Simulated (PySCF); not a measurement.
Cartesian coordinates in Å; atom numbers follow the order of the lines, from 1:
```xyz
13

B     0.7330    0.8414   -1.7140
Te    0.5450    0.7710    0.9050
C     0.9215   -1.3377    0.9356
C    -1.5826    0.5669    0.7589
H     0.4583   -1.7700    0.0399
H     0.5165   -1.7811    1.8533
H     2.0098   -1.4780    0.8968
H    -1.7966   -0.0623   -0.1140
H    -1.9856    0.1292    1.6804
H    -1.9972    1.5716    0.6047
F     2.0539    0.7277   -1.8898
F     0.1614    2.0252   -1.9691
F    -0.0067   -0.2561   -1.9656
```

Geometry: PBE0-D3(BJ)/def2-SVP; GIAO absolute shieldings from PySCF 2.14, gas phase, scalar relativity only through the core potential, averaged over equivalent atoms.

At B3LYP/pcSseg-1 (def2-TZVP on Te) (182 basis functions, 21 s wall time on 1 thread of an Arm Neoverse V1, shared host):
```
             atoms  σ (ppm)
                B1     91.8
             C3/C4    171.0
H5/H6/H7/H8/H9/H10    29.76
       F11/F12/F13    294.6
```

**Question.** Predict the values at PBE0/pcSseg-1 (def2-TZVP on Te) on the same geometry.

**Answer.** 
```tsv
atoms	σ at PBE0/pcSseg-1 (def2-TZVP on Te)	change
B1	94.9	+3.1
C3/C4	177.2	+6.2
H5/H6/H7/H8/H9/H10	29.65	-0.11
F11/F12/F13	297.0	+2.4
```

The largest change is at C3/C4 (carbon bonded to Te, 3 H). Cost: 182 basis functions, 27 s wall time on 1 thread of an Arm Neoverse V1, shared host.

Te is described by an effective core potential, so it has no shielding of its own here; spin–orbit effects on the atoms bonded to it, which can be large, are absent, and the values of these neighbours are rough. The averaged F atoms aren't alike in the static structure (σ from 289 to 305 ppm); the average presumes fast exchange among these sites.
